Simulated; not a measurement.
All-electron atom: the platinum ion Pt3+ in [Xe] 4f14 5d7.

All-electron calculation, scalar-relativistic Kohn-Sham, HCTH/407, spin-polarised, spherical densities, finite nucleus; open shells are filled with parallel spins first (spin-orbit coupling, left out, can overturn this in heavy ions); Fermi nuclear charge, rms radius 5.427 fm. Program: a radial shooting solver on a logarithmic mesh with Libxc functionals.

Energy parts (hartree):
total: -18418.0714
kinetic: 20527.2614
electron-nucleus: -45657.8361
Hartree: 7076.5919
exchange-correlation: -364.0886

Orbitals (lengths in bohr, moments of r in powers of bohr; r(90%) holds 90 % of the orbital's charge):
| orbital | occ. | eigenvalue (hartree) | <1/r> | <r> | r(90%) |
|---|---|---|---|---|---|
| 1s down | 1 | -2881.610 | 93.86 | 0.01716 | 0.0313 |
| 1s up | 1 | -2881.610 | 93.86 | 0.01716 | 0.0313 |
| 2s up | 1 | -507.7779 | 22.01 | 0.07237 | 0.112 |
| 2s down | 1 | -507.7689 | 22.01 | 0.07237 | 0.112 |
| 2p up | 3 | -440.5839 | 19.67 | 0.06522 | 0.106 |
| 2p down | 3 | -440.5765 | 19.67 | 0.06522 | 0.106 |
| 3s up | 1 | -120.3647 | 8.161 | 0.1871 | 0.274 |
| 3s down | 1 | -120.3606 | 8.161 | 0.1871 | 0.274 |
| 3p up | 3 | -100.7785 | 7.468 | 0.1881 | 0.281 |
| 3p down | 3 | -100.7740 | 7.468 | 0.1881 | 0.281 |
| 3d up | 5 | -79.50078 | 7.037 | 0.1703 | 0.264 |
| 3d down | 5 | -79.49391 | 7.037 | 0.1703 | 0.264 |
| 4s up | 1 | -26.92982 | 3.495 | 0.4149 | 0.595 |
| 4s down | 1 | -26.92173 | 3.494 | 0.4149 | 0.595 |
| 4p up | 3 | -20.49682 | 3.161 | 0.4415 | 0.640 |
| 4p down | 3 | -20.48943 | 3.161 | 0.4415 | 0.640 |
| 4d up | 5 | -12.67193 | 2.831 | 0.4674 | 0.698 |
| 4d down | 5 | -12.66327 | 2.831 | 0.4673 | 0.697 |
| 5s up | 1 | -5.09593 | 1.421 | 0.9497 | 1.36 |
| 5s down | 1 | -5.02853 | 1.430 | 0.9450 | 1.35 |
| 4f up | 7 | -3.96074 | 2.397 | 0.5142 | 0.830 |
| 4f down | 7 | -3.94686 | 2.402 | 0.5125 | 0.826 |
| 5p up | 3 | -3.40488 | 1.211 | 1.092 | 1.58 |
| 5p down | 3 | -3.31945 | 1.220 | 1.086 | 1.57 |
| 5d up | 5 | -1.48429 | 0.8822 | 1.466 | 2.20 |
| 5d down | 2 | -1.38774 | 0.8752 | 1.490 | 2.27 |
| 6s up | 0 | -1.20910 | 0.5575 | 2.302 | 3.30 |
| 6s down | 0 | -1.17282 | 0.5280 | 2.398 | 3.42 |
| 6p up | 0 | -0.85835 | 0.4488 | 2.825 | 4.05 |
| 6p down | 0 | -0.85723 | 0.4318 | 2.875 | 4.04 |

The highest occupied level is 5d down at -37.762 eV. The density falls to 0.001 e/bohr^3 at r = 3.31 bohr. Summed over all electrons, <r^2> = 37.04 bohr^2, which gives a Langevin (diamagnetic) susceptibility term of -29.3 x 10^-6 cm^3/mol. The electron density at the nucleus is 2.115e+06 e/bohr^3 (large components only). Spin moment in Bohr magnetons: 3. For comparison, the ionisation energy in NIST's Atomic Spectra Database is 43 eV (theoretical). In exact Kohn-Sham theory the highest level is minus the ionisation energy, but local and semilocal functionals leave it too shallow, through self-interaction and a potential that decays too fast; potentials with the right tail come closer.

Cost: the calculation behind this took 0.46 s of wall time on one thread (processor not recorded).
